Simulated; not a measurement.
C3H9BO can be A, `BCC(C)O`, or B, `CB(C)CO`.

Calculated with an electronic-structure code (gas phase, PBE0-D4/def2-TZVP geometries, no zero-point term in ΔE). CBS: MP2 limit from def2 TZ/QZ plus the TZ coupled-cluster correction, frozen cores. DFT in def2-TZVPP. B3LYP here is the variant with VWN-RPA as its local correlation; programs differ in this. One conformer a species, not always the lowest.

**Question.** Which isomer does CCSD(T)/CBS put lower? Give the gap. (Estimate.)

**Answer.** The program gave: B, by 17.4 kcal/mol.

**Question.** Give E(B) − E(A) in kcal/mol with PBE0-D4, B3LYP, HF/def2-TZVPP, B2PLYP, MP2/def2-TZVPP, CCSD(T)/def2-TZVPP, PBE-D4. (Best estimate.)

**Answer.** Computed: PBE0-D4 -19.8, B3LYP -19.3, HF/def2-TZVPP -14.8, B2PLYP -18.2, MP2/def2-TZVPP -17.0, CCSD(T)/def2-TZVPP -17.0, PBE-D4 -20.7. None reverses the order clearly.

Largest T1 diagnostic: 0.010.

From PBE to PBE0 (25 % exact exchange), in def2-TZVPP and without D4, E(B) − E(A) moves by +1.0 kcal/mol. In def2-TZVPP, CCSD(T) changes the Hartree–Fock value by −2.2 kcal/mol (the triples alone add −0.2 kcal/mol) and MP2 changes it by −2.2 kcal/mol.

Wall times of runs on species here (14 atoms): PBE-D4/def2-TZVPP single point (2 runs), 2.3 to 4.4 s each; CCSD(T)/def2-TZVPP single point (2 runs), 2.8 to 6.5 min each. They ran on 4 threads of AMD EPYC 7B13 or Arm Neoverse N1. The hosts were shared, and the program was a development build.
